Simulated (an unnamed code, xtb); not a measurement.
FGaHNSi: which of two structures lies lower

Structure a is a singlet given by its coordinates and structure b is a singlet given by its coordinates. Both are isolated molecules in the gas phase, relaxed with B3LYP-D3(BJ)/def2-SVP.

a (Å):

```tsv
atom	x (Å)	y (Å)	z (Å)
F	-0.1905	0.0544	-0.3563
Ga	-2.3702	1.7252	-0.4167
N	-0.6782	2.4005	0.3265
Si	0.6612	1.3309	0.3485
H	-0.5636	3.3468	0.6949
```

Close contacts (Å): F1–Si4 1.69, Ga2–N3 1.97, N3–Si4 1.71, N3–H5 1.02.

b (Å):

```xyz
5

F    -2.1893    2.7107    0.9662
Ga   -2.1611   -1.7391    1.7385
N    -2.3011    0.1302    1.2619
Si   -1.5350    1.5322    1.9270
H    -2.9397    0.3297    0.4802
```

Close contacts (Å): F1–Si4 1.66, Ga2–N3 1.93, N3–Si4 1.73, N3–H5 1.03.

Energies in hartree; the thermal terms are from B3LYP-D3(BJ)/def2-SVP harmonic frequencies (ideal gas, rigid rotor, one conformer each, 298.15 K, 1 atm) and include the zero-point energy:

|  | a | b |
| --- | --- | --- |
| E, CCSD(T)/def2-TZVP | −2367.614470 | −2367.611021 |
| zero-point energy | 0.017645 | 0.017372 |
| H(298 K) − E | 0.023812 | 0.023678 |
| G(298 K) − E | −0.012637 | −0.013134 |

Question: Work out ΔE, ΔE₀, ΔH and ΔG for a → b in kcal/mol (1 Eh = 627.51 kcal/mol) and the equilibrium ratio [b]/[a].

Answer: 1. ΔE = −2367.611021 − (−2367.614470) = +0.003449 Eh = +2.16 kcal/mol.
2. ΔE₀ = ΔE + ΔZPE = +0.003449 + (−0.000273) Eh = +1.99 kcal/mol.
3. ΔH = ΔE + (−0.000134) Eh = +2.08 kcal/mol.
4. ΔG = ΔE + (−0.000497) Eh = +1.85 kcal/mol, so ΔS = (ΔH − ΔG)/T = +3.2 J/(mol K).
5. kT = 0.9442 mEh, so K = [b]/[a] = exp(−ΔG/kT) = exp(−3.13) ≈ 0.044.

Structure a is favoured at this temperature. An error of 1 kcal/mol in ΔG would change K by a factor of 5.4. Mirror images and further conformers aren't counted.

Other levels gave ΔE = +3.1 (B3LYP-D3(BJ)/def2-SVP); +1.3 (HF/def2-TZVP); +2.2 (MP2/def2-TZVP) kcal/mol. The correlated steps freeze 16 core orbitals; the filled d shell of Ga is correlated, in a basis made for valence electrons. Programs: unnamed code.

The unnamed code was a development build.
